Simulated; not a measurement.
Reactions of ClH4O2ScSi, SMILES `[OH][Sc]([Cl])[O][SiH3]`.

Calculated with an electronic-structure code (gas phase, PBE0-D4/def2-TZVP geometries, no zero-point term in ΔE). CCSD(T)/CBS adds triple-zeta CCSD(T) − MP2 to the extrapolated MP2 energy (def2 sets, frozen cores). This one scheme is used for every species. Functionals use def2-TZVPP. For Sc outer-core shells are correlated without core-valence functions, which leaves a few kJ/mol of doubt a bond. Scalar relativity is left out up to krypton. Each species was taken in one conformer, which may not be the lowest.

```csv
reaction,B97M-V (kJ/mol),ωB97X-V (kJ/mol),CCSD(T)/def2-SVP (kJ/mol)
`[OH][Sc]([Cl])[O][SiH3]` + CH₃OH → `C[O][Sc]([Cl])[O][SiH3]` + H₂O,-10,-7,-16
`[OH][Sc]([Cl])[O][SiH3]` + CH₄ → `[CH3][Sc]([Cl])[O][SiH3]` + H₂O,207,205,228
`[OH][Sc]([Cl])[O][SiH3]` + `CCC(C)F` → `[CH3][Sc]([Cl])[O][SiH3]` + `CC(F)CO`,235,233,253
`[OH][Sc]([Cl])[O][SiH3]` → `[OH][Sc]([OH])[Cl]` + `[SiH2]`,343,353,332
`[OH][Sc]([Cl])[O][SiH3]` + H–F → `[OH][Sc]([F])[Cl]` + `O[SiH3]`,-33,-33,-18
`[OH][Sc]([Cl])[O][SiH3]` + H₂O → `[OH][Sc]([OH])[Cl]` + `O[SiH3]`,25,22,34
`[OH][Sc]([Cl])[O][SiH3]` + H₂O → `[OH][Sc]([OH])[O][SiH3]` + HCl,54,50,41
`[OH][Sc]([Cl])[O][SiH3]` + H–F → `[OH][Sc]([F])[O][SiH3]` + HCl,-7,-10,-15
`[OH][Sc]([Cl])[O][SiH3]` + `C=N[SiH2]N` → `C=N[SiH2]N[SiH3]` + `[OH][Sc]([OH])[Cl]`,59,54,58
`[OH][Sc]([Cl])[O][SiH3]` + CH₃SH → `CS[SiH3]` + `[OH][Sc]([OH])[Cl]`,55,53,64
```

Task: Give the CCSD(T)/CBS values in the same order. (Best estimate.)

Result: Computed: -13, 197, 236, 348, -15, 30, 52, 2, 57, 56 kJ/mol.

Largest T1 diagnostic: 0.016, for `[OH][Sc]([F])[O][SiH3]`.

Wall times of runs on species here (2 to 14 atoms): PBE0-D4/def2-TZVPP single point (20 runs), 0.15 to 13 s each on 2 to 4 threads, plus one NVIDIA H100 GPU for 2 of the runs; PBE0-D4/def2-TZVP vibrational analysis (20 runs), 0.8 s to 3.5 min each on 2 to 4 threads, plus one NVIDIA H100 GPU for 2 of the runs. They ran on various AMD EPYC, Arm Neoverse and Intel Xeon processors (where recorded). Some hosts and some GPUs were shared with other jobs. The program was a development build.
